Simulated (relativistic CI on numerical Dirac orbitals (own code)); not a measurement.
**One change at a time: Db⁸⁰⁺**

Base calculation: Dirac-Coulomb-Breit CI, orbitals from a KLI potential per configuration, model QED, unscaled Slater integrals.

CI space (outside the closed core [Ne]): 3s2 3p6 3d7, 3s2 3p5 3d8, 3s2 3p4 3d9, 3s 3p6 3d8, 3p6 3d9, 3s 3p5 3d9, 3s2 3p6 3d6 4s, 3s2 3p6 3d6 4p, 3s2 3p4 3d8 4s, 3s2 3p6 3d6 4d, 3s2 3p5 3d7 4s, 3s2 3p6 3d6 4f, 3s2 3p4 3d8 4p, 3s2 3p6 3d5 4s2, 3s2 3p4 3d8 4d, 3s2 3p5 3d7 4p, 3s 3p5 3d8 4s, 3s2 3p6 3d5 4s 4p, 3s2 3p5 3d7 4d, 3s2 3p6 3d5 4s 4d, 3s2 3p6 3d6 5s, 3s 3p5 3d8 4p, 3s2 3p6 3d5 4p2, 3s2 3p5 3d6 4s2, 3s 3p6 3d7 4s, 3s2 3p6 3d6 5p, 3s 3p5 3d8 4d, 3s2 3p6 3d6 5d, 3s2 3p6 3d6 5f, 3p6 3d8 4s, 3s2 3p6 3d6 5g, 3s 3p6 3d7 4p, 3s2 3p4 3d7 4s2, 3p6 3d8 4p, 3s 3p6 3d6 4s2, 3s2 3p5 3d7 5s. Levels of other configurations are missing.

The lowest level and the first level of each name with at least 55 % of one term (blank where a level has no safe partner in the second run):

| Level | Base (eV) | Shift (eV) |
| --- | --- | --- |
| 3s2 3p6 3d7 4F_9/2 | 0.00 | 0.00 |
| 3s2 3p6 3d7 4F_7/2 | 356.76 | -0.29 |
| 3s2 3p6 3d7 2H_11/2 | 376.77 | -0.60 |
| 3s2 3p6 3d7 2F_7/2 | 391.51 | +0.27 |
| 3s2 3p6 3d7 2F_5/2 | 397.19 | +0.49 |
| 3s2 3p6 3d7 2D_3/2 | 428.67 | +1.79 |
| 3s2 3p6 3d7 4F_5/2 | 723.50 | -0.20 |
| 3s2 3p5 3d8 4G°_11/2 | 908.33 | -0.26 |
| 3s2 3p5 3d8 4F°_9/2 | 937.40 | +0.51 |
| 3s2 3p5 3d8 2P°_1/2 | 958.54 | +0.79 |
| 3s2 3p5 3d8 2P°_3/2 | 983.12 | +1.15 |
| 3s2 3p5 3d8 4G°_9/2 | 1276.19 | -0.23 |
| 3s2 3p5 3d8 2H°_11/2 | 1305.53 | -0.19 |
| 3s2 3p5 3d8 2G°_9/2 | 1338.43 | +0.43 |
| 3s2 3p5 3d8 2F°_5/2 | 1359.58 | +1.55 |
| 3s2 3p5 3d8 4D°_1/2 | 1678.62 | +0.97 |
| 3s2 3p4 3d9 4F_9/2 | 1876.42 | -1.14 |
| 3s2 3p4 3d9 2P_1/2 | 1893.41 | -0.53 |
| 3s2 3p4 3d9 2D_5/2 | 1922.83 | -0.98 |
| 3s2 3p4 3d9 4P_1/2 | 2272.03 | -1.09 |
| 3s2 3p4 3d9 2D_3/2 | 2305.27 | -2.28 |

At this charge energies of transitions that change n are usually good to better than 1 %, and those within a shell (Δn = 0) to a few per cent.

(1) One thing was changed in a second run, which moved the levels as shown. Which?
A. Breit term removed
B. configuration mixing switched off
C. only the first 3 configurations
D. QED terms removed
E. P86 correlation estimate

Results:

(1) B. Configuration mixing switched off. Without mixing, levels that were pushed by configurations of the same parity and J return to their single-configuration places.

LS names give the leading component of a level, which can be under half, so a name can repeat, a term be missing and a line seem to break the LS rules.

Timing: of two timed runs behind this, the shorter needed 9.8 s of wall time and the longer 12 s, on one thread (processor not recorded).
